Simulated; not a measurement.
Values are calculated unless marked as measured or tabulated.
Species: Sg2+. Configuration: [Rn] 5f14 6d3 7s1.

Code: a radial shooting solver on a logarithmic mesh with Libxc functionals. Model: Dirac Kohn-Sham, Slater X-alpha with alpha = 0.923, spin-unpolarised, spherical densities, point nucleus; open shells fill j = l - 1/2 first.

Energy parts (hartree):
total: -41026.6203
kinetic: 56117.5467
electron-nucleus: -111176.5502
Hartree: 14865.3712
exchange: -832.9880

Orbitals (lengths in bohr, moments of r in powers of bohr; <r^-3> diverges for s and p1/2; r(max) is where P^2 peaks; r(90%) holds 90 % of the orbital's charge):
orbital	occ.	eigenvalue (hartree)	r(90%)	r(max)	<r^-3>
1s1/2	2	-6114.563	0.0204	0.006019	-
2s1/2	2	-1213.407	0.0714	0.03822	-
2p1/2	2	-1175.118	0.0609	0.02585	-
2p3/2	4	-879.3150	0.0773	0.03686	60230
3s1/2	2	-321.0053	0.174	0.1092	-
3p1/2	2	-303.6757	0.166	0.1001	-
3p3/2	4	-232.8840	0.196	0.1215	15970
3d3/2	4	-207.3466	0.174	0.09223	2889
3d5/2	6	-194.4560	0.182	0.09762	2013
4s1/2	2	-89.42472	0.360	0.2417	-
4p1/2	2	-81.30665	0.359	0.2366	-
4p3/2	4	-61.51387	0.416	0.2764	4572
4d3/2	4	-49.26064	0.414	0.2623	801.2
4d5/2	6	-45.88676	0.430	0.2729	539.7
4f5/2	6	-29.71416	0.415	0.2247	144.5
4f7/2	8	-28.73942	0.422	0.2292	132.2
5s1/2	2	-22.36571	0.708	0.4852	-
5p1/2	2	-18.89235	0.730	0.4925	-
5p3/2	4	-13.46210	0.848	0.5695	1244
5d3/2	4	-8.51124	0.927	0.5941	192.4
5d5/2	6	-7.72068	0.966	0.6170	126.6
5f5/2	6	-2.04633	1.28	0.6884	22.22
5f7/2	8	-1.90268	1.32	0.7026	19.82
6s1/2	2	-4.17567	1.51	0.9896	-
6p1/2	2	-3.04255	1.66	1.055	-
6p3/2	4	-2.06820	2.02	1.259	207.4
6d3/2	3	-0.86005	2.86	1.587	18.03
6d5/2	0	-0.78863	3.03	1.679	11.21
7s1/2	1	-0.85201	3.67	2.324	-

The highest occupied level is 7s1/2 at -23.184 eV. Summed over all electrons, <r^2> = 57.10 bohr^2, which gives a Langevin (diamagnetic) susceptibility term of -45.2 x 10^-6 cm^3/mol. For comparison, the ionisation energy in NIST's Atomic Spectra Database is 25.8 eV (semi-empirical). In exact Kohn-Sham theory the highest level is minus the ionisation energy, but local and semilocal functionals leave it too shallow, through self-interaction and a potential that decays too fast; potentials with the right tail come closer.

Beside tabulated values, note that spin-unpolarised runs miss the spin-polarisation part of the exchange energy of open shells.

The calculation behind this took 0.22 s on one thread (processor not recorded).
